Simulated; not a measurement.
**A geometry optimisation of CH6BFMgSi with r2SCAN-D4/def2-SVP**

The starting geometry of this gas-phase singlet was optimised with GFN2-xTB.

```xyz
11

C     0.0636    0.5079    0.6669
B    -0.2926    1.4228    1.8158
F     1.1264   -2.1224    2.6712
Mg    0.7413   -0.4760    2.4309
Si   -1.1190   -0.6638   -0.2228
H     0.3984    2.3492    2.0692
H    -1.3526    1.3229    2.3361
H     0.9453    0.7493    0.0697
H    -1.7136    0.1027   -1.3313
H    -2.1913   -1.1155    0.6857
H    -0.3894   -1.8189   -0.7825
```

Question: Predict what becomes of its bonds when it is optimised with r2SCAN-D4/def2-SVP.

Answer: A new bond forms, giving a structure with H7 bridging Mg4 and B2, H10 bridging Si5 and Mg4, given below by its coordinates. Distances that change by over a tenth: Mg4–Si5 (3.25 → 2.76 Å), Mg4–H10 (3.47 → 2.18 Å). Contacts that close: Mg4–H7 (2.76 → 2.10 Å).

The energy falls by 0.68 eV over 19 steps:

```tsv
step	E − E(last) (eV)
1	0.682
3	0.239
5	0.172
7	0.124
9	0.055
11	0.018
13	0.001
15	0.000
17	0.000
19	0.000
```

Final geometry (Å):

```xyz
11

C     0.2220    0.6344    0.4705
B    -0.1509    1.4634    1.6449
F     0.5852   -2.0456    3.3682
Mg    0.1733   -0.7790    2.2099
Si   -0.9721   -0.5642   -0.2963
H     0.3507    2.5050    1.9898
H    -0.9591    0.9684    2.4697
H     1.0024    1.0175   -0.2029
H    -2.2090    0.0022   -0.9086
H    -1.4631   -1.3958    0.9008
H    -0.3629   -1.5484   -1.2371
```

Frequencies at the end are all real (lowest 100 cm⁻¹). Run with an electronic-structure code, 60 s on 2 threads of Arm Neoverse V1, on a shared host.
